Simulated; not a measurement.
Species: neutral meitnerium. Configuration: [Rn] 5f14 6d8 7s1 (a chosen configuration; the ground configuration is not known). Method: Dirac Kohn-Sham, PBE, spin-unpolarised, spherical densities, point nucleus; open shells are shared between the two j in proportion to 2j + 1; computed with a radial shooting solver on a logarithmic mesh with Libxc functionals.

Radial electron density D(r) = 4 pi r^2 rho(r):

r (bohr)  D(r) (e/bohr)
0.002579          144.5
0.003524          171.4
0.004853          189.7
0.00663           192.2
0.009057          179.3
0.01237           163.7
0.0169            167.4
0.02309           197.0
0.03155           219.7
0.04345           199.5
0.05936           181.9
0.08109           214.3
0.1108            206.0
0.1513            153.4
0.2068            170.0
0.2825            136.3
0.389             71.66
0.5314            68.74
0.726             49.01
0.9918            26.51
1.355             14.14
1.851             6.856
2.529             2.980
3.483            0.9572
4.758            0.1971
6.5             0.02191
8.88           0.001071

D(r) has 5 maxima, at r = 0.00593, 0.0321, 0.0929, 0.220, 0.507 bohr, and minima at 0.0140, 0.0566, 0.160, 0.439 bohr, inside which lie 2.21, 10.60, 30.27, 63.67 electrons.

Timing: the calculation behind this took 0.24 s of wall time on one thread of Intel Xeon Platinum 8375C. The host was shared with other jobs, which can slow a run.
